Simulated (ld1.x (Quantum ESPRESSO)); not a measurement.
Values are calculated unless marked as measured or tabulated.
# Hardness and transferability of assorted potentials

Generated with ld1.x 7.5 (TM, RRKJ, ultrasoft, PAW), atompaw 4.2 or ONCVPSP 4.0.1. The cutoff is in Ry: for ld1.x and atompaw files where the sum of valence levels is converged to 10 mRy in a Bessel basis, for ONCV files where the hardest occupied wave has 1 mHa per electron of residual kinetic energy. The error is the largest all-electron minus pseudo excitation energy over each file’s own four to seven test configurations (ionisations up to +4, promotions, holes and added fractions of an electron), all of which were solved. The labels leave out finer settings (local radius, basis sizes, second energies), which also bear on the numbers. Spin-polarised tests are not counted. The rows are a selection from randomly drawn settings: files with unsolved tests, undetermined cutoffs or missed reference levels are left out.

A true bound ghost makes a file unfit for plane-wave use even where its test errors are small: the radial tests pick states by their node count and pass the ghost by.

| element | potential | cutoff (Ry) | largest error (meV) | bound ghosts |
| --- | --- | --- | --- | --- |
| Cl | PAW, PBE, scalar-relativistic, rc 1.35/1.10/1.50 (spd), local smoothed, core correction yes, reference 3s2 3p5 | 40 | -76 | none |
| Sc | RRKJ, LDA (PZ), scalar-relativistic, rc 3.00/4.20/1.35 (spd), local smoothed, core correction yes, reference 3d1 4s1.5 4p0.5 | 70 | -262 | none |
| Bi | TM, PBE, scalar-relativistic, rc 1.90/1.85/1.85 (spd), local s, core correction yes, reference 6s1 6p4 | 35 | -620 | d |
| Ra | TM, LDA (PZ), scalar-relativistic, rc 3.70/4.16/4.20 (spd), local p, core correction no, reference 6d0 7s1 7p0 | 6 | +147 | s |

(1) Fill in the row for Br: TM semilocal, PBE, scalar-relativistic, rc 1.55/1.25/1.05 (spd), local d, core correction no, reference 3d10 4s1 4p6.

(2) Fill in the row for Pm: TM, LDA (PZ), fully relativistic, rc 2.20/2.90/2.15/1.70 (spdf), local smoothed, core correction yes, reference 4f5 5s2 5p6 5d0 6s0 6p0.

(3) Fill in the row for Re: TM, PBEsol, scalar-relativistic, rc 2.00/3.15/1.55 (spd), local s, core correction yes, reference 5d5 6s2 6p0.

Results:

(1) cutoff 260 Ry, largest error -296 meV, bound ghosts: none.

(2) cutoff 140 Ry, largest error -783 meV, bound ghosts: none.

(3) cutoff 35 Ry, largest error -182 meV, bound ghosts: none.

Cost: 7 timed runs behind this took 1.3 to 2.4 s of wall time each (median 1.8 s), on one thread (processor not recorded).
